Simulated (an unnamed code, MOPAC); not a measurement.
Al13N13H30 nanodot, neutral singlet in the gas phase. The geometry has C3v symmetry (within 0.05 Å) and had no frequency check at the DFT level, so a distortion to lower symmetry isn't ruled out.

Z-matrix (Å, degrees):
```
Al
N 1 1.8707
N 1 1.9312 2 109.66
H 3 1.0351 1 110.41 2 179.99
N 1 1.9312 2 109.66 3 119.99
H 5 1.0351 1 110.41 2 -179.99
N 1 1.9312 2 109.66 5 120.00
H 7 1.0351 1 110.41 2 180.00
Al 2 1.9348 1 110.93 3 60.00
H 9 1.5946 2 116.40 1 180.00
Al 2 1.9348 1 110.93 3 -180.00
H 11 1.5946 2 116.40 1 -180.00
Al 2 1.9349 1 110.93 3 -60.00
H 13 1.5946 2 116.43 1 180.00
Al 5 1.9457 6 105.97 1 -123.54
N 15 1.8943 5 102.71 6 177.27
H 16 1.0361 15 109.26 5 -178.73
H 15 1.5973 16 121.32 17 52.90
Al 3 1.9457 4 105.97 1 123.54
N 19 1.8943 3 102.71 4 -177.27
H 20 1.0361 19 109.26 3 178.73
H 19 1.5973 20 121.32 21 -52.90
Al 7 1.9458 8 105.98 1 -123.55
N 23 1.8943 7 102.71 8 177.27
H 24 1.0361 23 109.26 7 -178.73
H 23 1.5973 24 121.32 25 52.91
Al 7 1.9458 8 105.98 23 -112.90
N 27 1.8943 7 102.71 8 -177.27
H 28 1.0361 27 109.26 7 178.73
H 27 1.5973 28 121.32 29 -52.91
Al 5 1.9458 6 105.98 15 -112.92
N 31 1.8944 5 102.70 6 -177.28
H 32 1.0361 31 109.26 5 178.73
H 31 1.5973 32 121.33 33 -52.91
Al 3 1.9458 4 105.98 19 112.92
N 35 1.8944 3 102.70 4 177.28
H 36 1.0361 35 109.26 3 -178.73
H 35 1.5973 36 121.33 37 52.91
N 31 1.9661 34 106.44 5 115.08
H 39 1.0331 31 109.88 34 -50.19
H 39 1.0340 40 102.57 23 114.36
N 35 1.9661 38 106.44 3 -115.08
H 42 1.0331 35 109.88 38 50.19
H 42 1.0340 43 102.57 27 -114.36
N 15 1.9661 18 106.44 5 -115.09
H 45 1.0331 15 109.89 18 50.11
H 45 1.0340 46 102.57 19 -114.34
Al 16 1.9790 17 101.89 13 -117.04
H 48 1.6031 16 111.23 17 58.59
H 48 1.6171 49 120.01 16 124.55
Al 20 1.9790 21 101.89 13 117.04
H 51 1.6031 20 111.23 21 -58.59
H 51 1.6171 52 120.01 20 -124.55
Al 24 1.9790 25 101.88 11 -117.03
H 54 1.6031 24 111.26 25 58.62
H 54 1.6170 55 120.01 24 124.61
```
Charge 0, multiplicity 1.

All levels are single points at this geometry (PBE-D3(BJ)/def2-SVP); Pople sets use spherical d functions. Orbital energies aren't observables, and empty levels follow the basis.

```csv
level,HOMO (eV),LUMO (eV),gap (eV),dipole (D),"vertical IE, Delta-SCF (eV)"
PBE-D3(BJ)/def2-SVP in the unnamed code,-5.92,-1.47,4.45,11.35,7.60
PBE0-D3(BJ)/def2-SVP in the unnamed code,-7.17,-0.64,6.54,11.71,8.38
AM1 in MOPAC,-9.42,-0.14,9.28,13.07,–
PM3 in MOPAC,-9.90,-1.67,8.22,12.07,–
PM6 in MOPAC,-8.60,2.45,11.05,12.77,–
PM7 in MOPAC,-10.08,0.19,10.27,16.22,–
```

The unnamed code is a quantum-chemistry and plane-wave program.
